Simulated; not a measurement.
All-electron atom: N I in 1s1 2s2 2p3 3s1 (not the ground configuration).

Method: non-relativistic Kohn-Sham, RPBE, spin-polarised, spherical densities, point nucleus; open shells are filled with parallel spins first; computed with a radial shooting solver on a logarithmic mesh with Libxc functionals.

Energy parts (eV):
part                     energy
total                 -1081.023
kinetic                1077.769
electron-nucleus      -2548.724
Hartree                 539.239
exchange-correlation   -149.308

Orbitals (lengths in bohr, moments of r in powers of bohr; <r^-3> diverges for s and p1/2):
\begin{tabular}{lrrrr}
orbital & occ. & eigenvalue (eV) & <r^2> & <r^-3> \\ \hline
1s up & 1 & -460.8874 & 0.06413 & - \\
1s down & 0 & -417.3168 & 0.06781 & - \\
2s up & 1 & -32.4015 & 1.526 & - \\
2s down & 1 & -25.5337 & 1.767 & - \\
2p up & 3 & -20.8858 & 1.480 & 6.133 \\
2p down & 0 & -13.5247 & 2.009 & 4.387 \\
3s up & 1 & -2.5661 & 27.83 & - \\
\end{tabular}

The highest occupied level is 3s up at -2.566 eV. The configuration is held as typed, so some empty levels lie below it. Spin moment in Bohr magnetons: 5. Virial ratio -V/T = 2.00302.

The calculation behind this took 0.08 s of wall time on one thread (processor not recorded).
